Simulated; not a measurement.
Molecule: sum formula ReOCl3, charge 0, multiplicity 3. The spin state was set by rule; other spins were not relaxed. 
Coordinates optimised at B3LYP-D3(BJ)/def2-TZVP:
```xyz
5

Re     0.2163    -0.0915    -0.1056
O      1.6285    -0.6892    -0.7955
Cl     0.5039     0.9287     1.8914
Cl    -0.8599     1.4544    -1.3561
Cl    -1.3644    -1.6550     0.3051
```
Charge 0, spin multiplicity 3.

Parts of the frozen-core correlation energy in def2-SVP (hartree). Frozen orbitals: 20; correlated occupied orbitals by spin: 18 and 16; virtual: 62 and 64. UHF or UKS for open shells. Spin-orbit coupling is left out. In def2 rows, elements after Kr have scalar-relativistic effective core potentials.

| term | value |
|---|---|
| reference (HF) | -1530.48569 |
| MP2 opposite-spin | -0.57866 |
| MP2 same-spin | (withheld) |
| CCSD correlation | (withheld) |
| (T) | (withheld) |
| T1 diagnostic | 0.028 |
| largest doubles amplitude | 0.043 |
| <S^2> of the reference | 2.034 |

### Question
Fill in the missing entries.

### Answer

- MP2 same-spin, value: -0.25143
- CCSD correlation, value: -0.82507
- (T), value: -0.03753
